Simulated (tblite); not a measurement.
Compound: C9H13S (charge +1).
Atom-mapped SMILES: `[CH3:1][C:2]([CH3:3])([CH3:4])[c:5]1[cH:6][cH:7][cH:8][s+:9][cH:10]1` (hydrogens: H11, H12, H13 on C1; H14, H15, H16 on C3; H17, H18, H19 on C4; H20 on C6; H21 on C7; H22 on C8; H23 on C10)

Geometry (GFN2-xTB, Å), atoms numbered from 1 in this order:
```xyz
23
C9H13S angstrom
C     -0.796   -1.686    0.919
C     -0.964   -0.303    0.266
C     -1.876    0.568    1.139
C     -1.613   -0.461   -1.114
C      0.433    0.285    0.151
C      1.249   -0.030   -0.945
C      2.547    0.434   -1.113
C      3.183    1.254   -0.214
S      2.469    1.786    1.219
C      0.931    1.090    1.158
H     -1.769   -2.158    1.014
H     -0.159   -2.330    0.317
H     -0.360   -1.598    1.912
H     -1.593    0.539    2.188
H     -2.894    0.194    1.076
H     -1.878    1.599    0.792
H     -1.154   -1.252   -1.699
H     -1.570    0.470   -1.675
H     -2.659   -0.726   -0.988
H      0.850   -0.672   -1.714
H      3.089    0.140   -2.002
H      4.192    1.602   -0.379
H      0.326    1.336    2.017
```

Computed values, GFN2-xTB/tblite, gas phase, harmonic and unscaled. The method is semi-empirical: single wavenumbers can be off by several per cent or more. The optimisation stopped once no atom felt more than 0.01 eV/Å.

Lowest wavenumbers of the output (negative numbers stand for imaginary wavenumbers):
```
mode    cm-1
  1     -30.5
  2      97.0
  3     169.4
  4     222.9
  5     234.9
  6     247.3
  7     257.8
  8     269.9
  9     310.2
 10     333.4
```

**Question.** Is this structure a minimum?

**Answer.** Not by this Hessian. 1 mode is imaginary beyond 20i (30i cm⁻¹), so at this level the point lies at or near a first-order saddle. The curvature is small, so loose convergence or finite differences may be the whole cause.

**Question.** Which atoms move in the imaginary mode?

**Answer.** 30i: S9 (ring sulfur) 13 %, C4 (methyl carbon) 13 %, C1 (methyl carbon) 12 %, C3 (methyl carbon) 11 %. These are shares of the mass-weighted motion.

**Question.** What is the remedy?

**Answer.** Step along that mode in both directions, optimise again with tighter thresholds and repeat the frequencies. The zero-point energy of this point (121.0 kcal/mol) counts the 62 real modes alone, and thermal corrections from it aren't those of a minimum.

Run time: the GFN2-xTB harmonic vibrations run behind this (23 atoms in its input) took 1.1 s on one thread of Arm Neoverse V1, with a peak memory of 0.18 GiB. The host was shared with other jobs, which can slow a run.
